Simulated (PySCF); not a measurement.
## Telling isomers of C₄H₉NO₂ apart by NMR

[PySCF 2.14: shieldings: GIAO PBE0/pcSseg-1; geometry: GFN2-xTB; a single conformation; rapidly exchanging positions averaged; no relativistic terms; gas phase]

Chemical shifts δ = σref − σ; TMS for 1H (σref 31.72), 13C (σref 186.93), all at this level. Where no couplings were computed, multiplicities follow the n + 1 count of equivalent neighbours, and m marks all less simple cases (inequivalent or close neighbours, rings, F or P nearby). Acid and N–H amide carbonyl carbons lie up to 10 ppm further downfield in solution (hydrogen bonding). Shifts are as computed. Against solution values, carbons near 30 ppm lie about +3 ppm off and those near 130 ppm about +5 ppm. Of 1211 compounds with measured shifts, 218 miss one by over three times the rms of a fit or turn the order of signals round; such compounds aren't used in these exercises. OH and NH positions are gas-phase values without hydrogen bonding to other molecules.

(1) Tabulate the signals of `C=NCOCOC`, `CNC(=O)COC` and their relative energies.

(2) What is the quickest way to tell C=NCOCOC from CNC(=O)COC?

Results:

(1) 
| SMILES | carbon types | δC | δH | E rel. (kcal/mol) |
| --- | --- | --- | --- | --- |
| C=NCOCOC | 3×CH2 1×CH3 | 151.1, 96.0, 83.7, 56.8 | 7.83 (d, 1H), 7.47 (d, 1H), 5.67 (s, 2H), 4.67 (s, 2H), 3.57 (s, 3H) | 36.4 |
| CNC(=O)COC | 1×C 1×CH2 2×CH3 | 169.7, 77.1, 60.0, 25.5 | 5.72 (br, 1H), 3.86 (s, 2H), 3.38 (s, 3H), 3.12 (d, 3H) | 0.0 |

Energies are electronic energies at PBE0/pcSseg-1 on these geometries, without zero-point or thermal terms, each for the one conformer computed, which needn't be the lowest.

(2) Both give the same number of carbon signals, but DEPT or the intensities differ. The first has a C=N carbon (CH2) at 151.1 ppm, the second an amide carbonyl carbon (C) at 169.7 ppm. In the proton spectra the most deshielded non-exchanging signals are 7.83 (d, 1H) and 3.86 (s, 2H).

Two timed runs behind this (PBE0/pcSseg-1 NMR shielding; inputs of 16 atoms) took 18 s of wall time each, on one thread of Arm Neoverse V1. The hosts were shared with other jobs.
